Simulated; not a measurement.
Input for Al(F)2(OH)(NH3) (AlF2H4NO), SMILES N.[Al]([OH])([F])[F] (of its parts, which are bonded in the computed structure), neutral, multiplicity 1, PBE0/def2-SVPD. The structure is a stationary point at r2SCAN-D4/def2-SVP. The values are those of a single conformer.

Input:
```yaml
crystal:
  periodic: [false, false, false]
  atoms:
    - {symbol: Al, position_ang: [-0.02374599, -0.25495139, -0.00000001]}
    - {symbol: F, position_ang: [0.78002459, -0.68972966, -1.40661487]}
    - {symbol: F, position_ang: [0.78002463, -0.68972966, 1.40661486]}
    - {symbol: O, position_ang: [-1.73708235, -0.20740102, 0.00000002]}
    - {symbol: H, position_ang: [-2.32016787, -0.96870169, 0.00000002]}
    - {symbol: N, position_ang: [0.23992911, 1.72847794, -0.00000000]}
    - {symbol: H, position_ang: [-0.68744928, 2.16117259, 0.00000001]}
    - {symbol: H, position_ang: [0.74651358, 2.04844682, 0.82814525]}
    - {symbol: H, position_ang: [0.74651357, 2.04844682, -0.82814528]}
basis:
  gaussian:
    orbitals: def2-SVPD
hamiltonian:
  xc: {name: PBE0}
```

Output:

```
WARN dft: RAYON_NUM_THREADS=1 ignored (pool sized by the plan → 1); use --threads N
Functional definition: PBE0
integrals: 0.07 GiB planned
1231 factors; their error is unknown
mean field: 0.63 GiB planned
mean field evaluation 1: about -15608.6106 eV, gradient 8.1e1 eV
mean field evaluation 2: about -15592.7196 eV, gradient 1.2e2 eV
mean field evaluation 4: about -15619.5519 eV, gradient 5.1e0 eV
mean field evaluation 8: about -15619.5970 eV, gradient 2.8e-2 eV
mean field evaluation 16: about -15619.6875 eV, gradient 6.3e-5 eV
mean field -15619.68752126 eV, -574.0129290020 hartree, gradient 1.9e-5 eV, S^2 0.000000; 0 other end points of the search recorded, 0 dependent functions left out
reference -15619.68755763 eV, -574.0129303386 hartree; 25, 25 occupied and 120, 120 virtual orbitals, 1231 factors
Total energy: -15619.68755763 eV, -574.0129303386 hartree
```

Self-consistency was reached.
